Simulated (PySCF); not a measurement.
NICS in rings of unrelated molecules.

Probes without a nucleus sit at each ring's centroid and 1 Å off its mean plane on both sides; NICS is minus the shielding there, NICSzz its component along the normal. Level: GIAO PBE0/pcSseg-1 (PySCF, non-relativistic, gas phase) on the GFN2-xTB geometries, one conformer each. Atom numbers follow the mapped SMILES.

Question: Order these rings by mean NICS(1)zz, lowest (most negative) first (ppm).
A. ring C3–C4–C5–C6–C7 in `[P:1]#[C:2][C:3]1=[CH:4][CH2:5][CH2:6][CH2:7]1`
B. ring C5–C6–C7 in `[CH3:1][CH2:2][NH:3][N:4]([CH:5]1[CH2:6][CH2:7]1)[CH:8]1[CH2:9][CH2:10]1`
C. ring C2–C3–C4–N5–N6 in `[CH3:1][C@H:2]1[CH2:3][CH2:4][NH:5][N:6]1[CH:7]1[CH2:8][CH2:9][CH2:10]1`
D. ring C3–N4–O5–C6–C7 in `[N:1]#[C:2][c:3]1[n:4][o:5][cH:6][c:7]1[CH:8]1[CH2:9][CH2:10]1`
E. ring C8–C9–N10–C11–N12 in `[F:1][C:2]([F:3])([F:4])[C:5]([F:6])([F:7])[c:8]1[cH:9][n:10][cH:11][n-:12]1` (charge -1)
F. ring C4–C5–C6–C7–S9 in `[CH3:1][CH2:2][O:3][c:4]1[cH:5][cH:6][c:7]([NH2:8])[s:9]1`

Answer: E (-33.2), D (-26.5), B (-20.9), F (-18.2), C (-7.7), A (-2.6).

```csv
SMILES,ring,NICS(0),NICS(1),NICS(1)zz,HOMA,rms pucker (Å),ring atoms with four or more neighbours
FC(F)(F)C(F)(F)c1cnc[n-]1,5-membered ring with 2 N; formal bonds all aromatic,-12.5,-12.4,-33.2,0.98,0.00,0
N#Cc1nocc1C1CC1,5-membered ring with N and O; formal bonds all aromatic,-12.5,-11.4,-26.5,0.62,0.00,0
CCNN(C1CC1)C1CC1,3-membered carbocycle; formal bonds all single,-41.2,-8.5,-20.9,–,0.00,3
CCOc1ccc(N)s1,5-membered ring with S; formal bonds all aromatic,-12.2,-8.8,-18.2,0.65,0.00,0
C[C@H]1CCNN1C1CCC1,5-membered ring with 2 N; formal bonds all single,-7.2,-4.1,-7.7,–,0.14,3
P#CC1=CCCC1,"5-membered carbocycle; formal bonds 1 double, 4 single",-3.9,-3.4,-2.6,–,0.10,3
```

NICS(0) gives another order. The isotropic NICS(1) gives another order. HOMA uses Krygowski's 1993 parameters; it is left out where a ring has a four-coordinate atom, a triple bond, no multiple bond or a kind of bond without parameters. NICS(1) and NICS(1)zz are means over the two faces.

Cost: 6 timed runs behind this (PBE0/pcSseg-1 NMR shielding; inputs of 14 to 26 atoms) took 13 s to 2.8 min of wall time each (median 44 s), on one thread of various Arm Neoverse and Intel Xeon processors (where recorded). Some hosts were shared, so the times are rough.
